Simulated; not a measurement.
Calculated with an electronic-structure code (gas phase, PBE0-D4/def2-TZVP geometries, no zero-point term in ΔE). CCSD(T)/CBS is the MP2 limit (def2-TZVPP, def2-QZVPP) plus CCSD(T) − MP2 in def2-TZVPP, frozen cores. This one scheme is used for every species. DFT in def2-TZVPP. For Se outer-core shells are correlated without core-valence functions, which leaves a few kJ/mol of doubt a bond. Scalar relativity is left out up to krypton. One conformer a species, not always the lowest.

Reaction (ligand exchange at a B–S bond): `CCBS` + H₂Se → `CCB[SeH]` + H₂S

```
          level  ΔE (kJ/mol)
        PBE0-D4          7.8
            PBE          8.8
         r2SCAN          8.5
           PBE0          8.4
CCSD/def2-TZVPP          4.2
  HF/def2-QZVPP          8.3
 MP2/def2-QZVPP          2.5
  MP2/CBS(def2)          2.1
```

Problem. What does CCSD(T)/CBS give? (Best estimate.)

Solution. Computed: +3.3 kJ/mol. The listed levels differ from it by 4.5, 5.5, 5.2, 5.1, 0.9, 5.0, -0.8, -1.2 kJ/mol.

Largest T1 diagnostic among the species: 0.012.

In def2-TZVPP, CCSD(T) changes the Hartree–Fock value by −4.1 kJ/mol (the triples alone add −0.0 kJ/mol) and MP2 changes it by −5.3 kJ/mol.

CCSD(T)/CBS has its own doubt, a few kJ/mol and more with outer-core shells, so smaller differences from it don't rank the levels.

Wall-clock times of runs on species here (3 to 11 atoms): PBE0-D4/def2-TZVPP single point (4 runs), 0.25 to 4.3 s each on 2 to 4 threads; MP2/def2-QZVPP single point, 23 s on 4 threads. They ran on AMD EPYC 7R13 or Arm Neoverse V1 (where recorded). Some hosts were shared with other jobs. The program was a development build.
